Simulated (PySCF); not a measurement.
C₄H₃O (SMILES [c]1ccco1), doublet, at a GFN2-xTB geometry. Base run: PySCF with PBE0/STO-3G.

Geometry (Å):
```xyz
8

O     -0.0041     0.0720     1.1778
C      0.0152     1.1115     0.3644
C     -0.0172    -1.0244     0.3857
C      0.0159     0.7767    -0.9444
C     -0.0058    -0.6516    -0.9235
H     -0.0338    -1.9815     0.8670
H      0.0294     1.4196    -1.7973
H     -0.0117    -1.2874    -1.7855
```
Charge 0, spin multiplicity 2.
Orbitals are unrestricted.
All else is at PySCF's defaults.
Base energy -226.16393 Eh.

The base run was repeated with changes; each row names its change, and settings that it needs were set with it.

```json
[
 {"change": "base", "ΔE vs base (mEh)": "0.000", "grid points": "99984", "electrons on the grid": "34.99998"},
 {"change": "grids.prune = off", "ΔE vs base (mEh)": "0.000", "grid points": "158552", "electrons on the grid": "34.99998"},
 {"change": "grids.level = 7", "ΔE vs base (mEh)": "-0.001", "grid points": "583200", "electrons on the grid": "35.00000"},
 {"change": "grids.radi_method = gauss_chebyshev", "ΔE vs base (mEh)": "0.000", "grid points": "96992", "electrons on the grid": "34.99998"},
 {"change": "grids.atom_grid = (50, 194)", "ΔE vs base (mEh)": "0.033", "grid points": "52488", "electrons on the grid": "34.99987"},
 {"change": "grids.level = 0", "ΔE vs base (mEh)": "-26.255", "grid points": "7296", "electrons on the grid": "35.00568"},
 {"change": "grids.atom_grid = (99, 590)", "ΔE vs base (mEh)": "-0.001", "grid points": "256104", "electrons on the grid": "35.00000"},
 {"change": "grids.level = 4", "ΔE vs base (mEh)": "-0.001", "grid points": "189816", "electrons on the grid": "35.00000"},
 {"change": "grids.atom_grid = (75, 302)", "ΔE vs base (mEh)": "0.000", "grid points": "115072", "electrons on the grid": "34.99998"},
 {"change": "grids.level = 5", "ΔE vs base (mEh)": "-0.001", "grid points": "285512", "electrons on the grid": "35.00000"},
 {"change": "grids.level = 2", "ΔE vs base (mEh)": "-0.001", "grid points": "72160", "electrons on the grid": "34.99998"}
]
```

Open shells are given as the SCF converged; they aren't shown to be the lowest states, and a large step between rows can be another state.
